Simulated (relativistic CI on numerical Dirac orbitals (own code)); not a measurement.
Forbidden lines of Pa⁷³⁺

These numbers are calculated, not measured: Dirac-Coulomb-Breit CI, KLI orbitals optimised for each configuration, model QED (radiative potential, 1s self-energy scaled to tabulated hydrogen-like ionisation energies), unscaled Slater integrals (own radial code, finite nucleus).

CI space (outside the closed core [Ne]): 3s²3p⁶, 3s²3p⁵3d, 3s3p⁶3d, 3s²3p⁵4s, 3s²3p⁵4p, 3s²3p⁵4d, 3s²3p⁵4f, 3s3p⁶4s, 3p⁶3d², 3p⁵3d³, 3p⁵3d²4s, 3p⁵3d²4p, 3p⁵3d²4d, 3p⁵3d²4f, 3p⁶3d4s, 3p⁵3d4s², 3p⁵3d4s4p, 3p⁵3d4s4d, 3p⁵3d4s4f. Double excitations out of closed p, d and f shells are left out; levels of such configurations are missing from the list, as are those of other unlisted configurations, and high levels can miss mixing partners.

| λ vac (Å) | Lower | Upper | Type | A (s⁻¹) | gf | Branching (%) |
| --- | --- | --- | --- | --- | --- | --- |
| 3.5166 | 3s²3p⁵3d ³P°0 [2] | 3s²3p⁵4s ³P°2 [53] | E2 | 1.19e+10 | 1.10e-04 | 4.4 |
| 3.5328 | 3s²3p⁵3d ³P°1 [3] | 3s²3p⁵4s ³P°2 [53] | E2 | 3.30e+10 | 3.09e-04 | 12.2 |
| 3.5356 | 3s²3p⁵3d ³F°3 [4] | 3s²3p⁵4s ³P°2 [53] | E2 | 3.22e+10 | 3.01e-04 | 11.8 |
| 3.5417 | 3s²3p⁵3d ³D°2 [5] | 3s²3p⁵4s ³P°2 [53] | E2 | 4.00e+10 | 3.76e-04 | 14.7 |
| 3.7439 | 3s²3p⁵3d ³F°4 [6] | 3s²3p⁵4s ³P°2 [53] | E2 | 9.36e+10 | 9.83e-04 | 34.4 |
| 3.7526 | 3s²3p⁵3d ¹D°2 [7] | 3s²3p⁵4s ³P°2 [53] | E2 | 1.46e+10 | 1.54e-04 | 5.4 |
| 3.7690 | 3s²3p⁵3d ³D°3 [8] | 3s²3p⁵4s ³P°2 [53] | E2 | 4.10e+10 | 4.36e-04 | 15.1 |
| 6.7631 | 3s3p⁶3d ³D1 [14] | 3p⁶3d² ³P1 [23] | E2 | 5.80e+09 | 1.19e-04 | n/a |
| 6.7910 | 3s3p⁶3d ³D1 [14] | 3p⁶3d² ³P2 [21] | E2 | 4.14e+09 | 1.43e-04 | n/a |
| 6.8124 | 3s3p⁶3d ³D2 [15] | 3p⁶3d² ¹G4 [22] | E2 | 5.53e+09 | 3.46e-04 | n/a |
| 6.8242 | 3s3p⁶3d ³D3 [16] | 3p⁶3d² ³F4 [28] | E2 | 7.76e+09 | 4.88e-04 | n/a |
| 6.8452 | 3s3p⁶3d ³D1 [14] | 3p⁶3d² ³F3 [20] | E2 | 2.43e+09 | 1.19e-04 | n/a |
| 6.8462 | 3s3p⁶3d ¹D2 [17] | 3p⁶3d² ¹D2 [29] | E2 | 9.76e+09 | 3.43e-04 | n/a |
| 6.8818 | 3s3p⁶3d ³D2 [15] | 3p⁶3d² ³F3 [20] | E2 | 3.91e+09 | 1.94e-04 | n/a |
| 6.8955 | 3s3p⁶3d ¹D2 [17] | 3p⁶3d² ³F4 [28] | E2 | 4.29e+09 | 2.75e-04 | n/a |
| 7.7365 | 3s3p⁶3d ³D2 [15] | 3p⁶3d² ³F2 [18] | E2 | 4.19e+09 | 1.88e-04 | n/a |
| 12.785 | 3s²3p⁵3d ³F°4 [6] | 3s²3p⁵3d ³F°3 [13] | M1 | 5.01e+09 | 8.60e-04 | 59.9 |
| 12.974 | 3s²3p⁵3d ¹D°2 [7] | 3s²3p⁵3d ³P°2 [12] | M1 | 2.99e+09 | 3.77e-04 | 36.3 |
| 13.032 | 3s²3p⁵3d ³F°3 [4] | 3s²3p⁵3d ³F°2 [10] | M1 | 5.30e+09 | 6.75e-04 | 65.2 |
| 13.082 | 3s²3p⁵3d ³D°3 [8] | 3s²3p⁵3d ³F°3 [13] | M1 | 2.10e+09 | 3.78e-04 | 25.1 |

Terms are leading LS components. Brackets give the number of a level in order of energy, since labels repeat. The list gives strong lines, with weight on those to low levels, among the lowest 200 of 1944 levels, so that lines to higher ones, which can be the strongest, are missing. Levels whose partners in the same complex of configurations lie outside the list can be far off, and so can their lines. Rates are taken at the computed energies, electric ones in the length gauge.

At this charge energies of transitions that change n are usually good to better than 1 %, and those within a shell (Δn = 0) to a few per cent.

Task: From the table, what is the radiative lifetime of 3s²3p⁵4s ³P°2?

Result: The listed rates from this level add up to about 2.66e+11 s⁻¹, 98 % of its decay; with all channels τ = 3.68e-12 s.

LS names give the leading component of a level, which can be under half, so a name can repeat, a term be missing and a line seem to break the LS rules.

The run behind this needed 2.1 s on one thread of Intel Xeon Platinum 8488C (Sapphire Rapids). The host was shared, so the time is rough.
